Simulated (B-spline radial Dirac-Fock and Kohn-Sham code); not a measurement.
Level of theory: independent-particle rates on relativistic LDA orbitals of the hole state (multipoles up to L = 3, Coulomb Auger matrix elements, transition energies from Dirac-Fock); a radial atomic solver. Free neutral atoms.

Task: Order these holes by natural width, smallest first.
A. Sb M5 (3d5/2)
B. Rn M5 (3d5/2)
C. Nb M5 (3d5/2)
D. Ti L3 (2p3/2)
E. P L3 (2p3/2)

Result: E (0.0403 eV), C (0.125 eV), D (0.261 eV), A (0.539 eV), B (3.07 eV).

Values without a named source are computed, but for edge energies of neutral atoms, which are taken from tables.
